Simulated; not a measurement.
Results of a calculation; reference values are marked as such.
Ionisation of the lawrencium ion Lr+, [Rn] 5f14 7s2, to Lr2+, [Rn] 5f14 7s1, under several functionals. Scalar-relativistic Kohn-Sham, spin-polarised, spherical densities, finite nucleus; open shells are filled with parallel spins first (spin-orbit coupling, left out, can overturn this in heavy ions); a radial shooting solver on a logarithmic mesh with Libxc functionals.

functional,E(Lr+) (hartree),Exc (hartree),IE (eV),-e(HOMO) (eV),<r> HOMO (bohr),IE error (eV)
AM05,-37475.0919,-565.2920,14.485,11.427,3.170,-0.055
SOGGA,-37482.4770,-572.5216,14.400,11.362,3.175,-0.140
TASK exchange with Perdew-Wang LDA correlation,-37494.2956,-577.3955,13.380,11.600,3.220,-1.160
HCTH/407,-37509.7629,-600.3985,14.946,11.389,3.204,+0.406
Wu-Cohen GGA,-37489.6667,-579.6131,14.482,11.501,3.161,-0.058
PBEsol,-37483.2996,-573.3485,14.541,11.490,3.169,+0.001
exchange-only r2SCAN,-37489.7443,-575.0386,13.269,10.727,3.270,-1.271

NIST Atomic Spectra Database: 14.54 eV (theoretical). Closest: PBEsol. The Delta-SCF values span 1.68 eV, the total energies 34.67 hartree. The highest occupied level is 7s.

Run times: 14 timed runs behind this took 0.42 to 0.52 s of wall time each (median 0.48 s), on one thread of Arm Neoverse N1. The hosts were shared, so the times are rough.
